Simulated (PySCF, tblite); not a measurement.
Isomers of C3H4O2SSi. Calculated harmonic vibrations of the isolated species, GFN2-xTB (tblite), most abundant isotopes, no scaling. Against measured fundamentals such values can be off by several per cent, at times by over 20. Modes of hydrogen on silicon can be 10 to 20 % off. One conformer each.

Electronic energies: PBE0/pcSseg-1 single points on the GFN2-xTB geometries (PySCF, gas phase).

```csv
SMILES,"electronic energy, lowest = 0 (kcal/mol)"
O=C1CS[SiH2]C1=O,5.1
O=C[Si@@H]1CC(=S)O1,6.6
O=C=CS[SiH2]C=O,24.0
O=c1occ([SiH3])s1,0.0
O=CC(=C=S)O[SiH3],25.8
```

Problem. How do GFN2-xTB zero-point energies change the relative energies?

Solution. 
```json
{"SMILES": "O=c1occ([SiH3])s1", "ZPE (kcal/mol)": "37.6", "of it from modes above 1550 cm⁻¹": "19.2", "electronic (kcal/mol)": "0.0", "with ZPE, lowest = 0 (kcal/mol)": "0.0", "lowest mode (cm⁻¹)": "71", "rings": "1"}
{"SMILES": "O=C1CS[SiH2]C1=O", "ZPE (kcal/mol)": "39.1", "of it from modes above 1550 cm⁻¹": "20.4", "electronic (kcal/mol)": "5.1", "with ZPE, lowest = 0 (kcal/mol)": "6.6", "lowest mode (cm⁻¹)": "46", "rings": "1"}
{"SMILES": "O=C[Si@@H]1CC(=S)O1", "ZPE (kcal/mol)": "39.5", "of it from modes above 1550 cm⁻¹": "18.3", "electronic (kcal/mol)": "6.6", "with ZPE, lowest = 0 (kcal/mol)": "8.5", "lowest mode (cm⁻¹)": "49", "rings": "1"}
{"SMILES": "O=C=CS[SiH2]C=O", "ZPE (kcal/mol)": "36.6", "of it from modes above 1550 cm⁻¹": "20.8", "electronic (kcal/mol)": "24.0", "with ZPE, lowest = 0 (kcal/mol)": "23.0", "lowest mode (cm⁻¹)": "17", "rings": "0"}
{"SMILES": "O=CC(=C=S)O[SiH3]", "ZPE (kcal/mol)": "37.1", "of it from modes above 1550 cm⁻¹": "18.9", "electronic (kcal/mol)": "25.8", "with ZPE, lowest = 0 (kcal/mol)": "25.3", "lowest mode (cm⁻¹)": "80", "rings": "0"}
```

The zero-point energies span 2.9 kcal/mol, from `O=C=CS[SiH2]C=O` to `O=C[Si@@H]1CC(=S)O1`. The order is unchanged.

Problem. And how do the electronic energies of GFN2-xTB itself compare?

Solution. `O=c1occ([SiH3])s1` 0.0; `O=C1CS[SiH2]C1=O` 20.6; `O=C[Si@@H]1CC(=S)O1` 28.5; `O=C=CS[SiH2]C=O` 44.9; `O=CC(=C=S)O[SiH3]` 11.6 kcal/mol, lowest = 0. Against the energies above, taken from the same isomer `O=c1occ([SiH3])s1`, the largest difference is 21.9 kcal/mol.

Problem. What do entropy and thermal enthalpy add at 298.15 K and 1 bar (rigid rotor, harmonic oscillator, one conformer each)?

Solution. 
| SMILES | point group | symmetry number | S (cal/(mol K)) | H − H(0) (kcal/mol) | ZPE + H − H(0) − TS (kcal/mol) |
| --- | --- | --- | --- | --- | --- |
| O=c1occ([SiH3])s1 | Cs | 1 | 87.6 | 5.48 | 16.9 |
| O=C1CS[SiH2]C1=O | C1 | 1 | 89.4 | 5.60 | 18.1 |
| O=C[Si@@H]1CC(=S)O1 | C1 | 1 | 91.0 | 5.73 | 18.1 |
| O=CC(=C=S)O[SiH3] | Cs | 1 | 90.7 | 5.85 | 15.9 |

Not tabulated: `O=C=CS[SiH2]C=O` (lowest mode only 17 cm⁻¹).

Wall time of the runs with 11 atoms in the input: PBE0/pcSseg-1 NMR shielding in PySCF (5 runs), 55 to 88 s each. They ran on one thread of Intel Xeon at 2.5 GHz. Each time covers all that its run computed. The hosts were shared, so the times are rough.
